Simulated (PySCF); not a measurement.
**How the electrostatic solvation energy scales with the dielectric constant**

System: H$_{5}$AlN$_{2}$, singlet, at a GFN2-xTB geometry (such geometries of metal compounds can be far from the true shape). Level: M062X/6-31G in PySCF. Sums are taken with unrounded values, so a last digit can differ.

IEF-PCM at a fixed geometry gives E(solvent) - E(gas) = -5.81 kcal/mol in dimethylsulfoxide (ε = 46.826). Other solvents: acetonitrile (ε = 35.688), tetrahydrofuran (ε = 7.4257), n-hexane (ε = 1.8819).

Estimate the other solvents by scaling with f(ε) = (ε - 1)/(2ε + 1) (Onsager, for a dipole).

f = 0.4842 for dimethylsulfoxide; each estimate is -5.81 × f(ε)/0.4842.
| solvent | f(ε) | estimate (kcal/mol) | IEF-PCM run (kcal/mol) |
|---|---|---|---|
| acetonitrile | 0.4793 | -5.75 | -5.74 |
| tetrahydrofuran | 0.4054 | -4.86 | -4.77 |
| n-hexane | 0.1851 | -2.22 | -2.08 |
The scaling leaves out higher multipoles, the cavity's shape and the solute's polarisation. Cavity and dispersion terms are in neither column.
